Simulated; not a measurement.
The cluster B8C was relaxed with PBE0-D4 (def2-SVP, def2-SVPD) in these states: charge -1 doublet, neutral singlet. The geometries follow in no particular order.

A:

```xyz
9

C     1.695    0.075   -0.256
B    -0.135    2.024   -0.533
B    -0.012    0.003    0.001
B    -1.432    1.323   -0.158
B    -1.853   -0.081    0.285
B     1.258    1.372   -0.549
B     1.476   -1.252    0.133
B     0.204   -2.025    0.518
B    -1.200   -1.439    0.559
```

B:

Cartesian coordinates in Å:
```
C 1.093 -0.201 1.096
B 1.129 -1.241 -1.353
B 0.189 -0.226 -0.269
B -0.201 -0.666 -1.892
B -1.224 0.249 -1.168
B 1.696 -0.982 0.089
B 0.019 0.639 1.565
B -1.294 1.486 1.703
B -1.407 0.940 0.228
```

Q: Judge from the bond lengths which geometry belongs to which state (an estimate).

A: A is the neutral singlet (B3–B6 1.947 Å, B3–B4 1.946 Å, B3–B5 1.864 Å); B is the charge -1 doublet (B3–B6 1.723 Å, B3–B4 1.726 Å, B3–B5 1.741 Å).

The restricted singlet is unstable towards broken spin symmetry in Hartree–Fock (as tested in another run); at PBE0-D4/def2-SVP this wasn't settled. These are the stationary points nearest to one start from a short search; other shapes may lie lower in each state.

Time and hardware: of two timed runs behind this (inputs of 9 atoms), the shorter needed 22 s of wall time and the longer 31 s, on 2 threads of AMD EPYC 7R13, plus one NVIDIA H100 GPU for one of the runs. The hosts and some GPUs were shared with other jobs. The program was a development build.
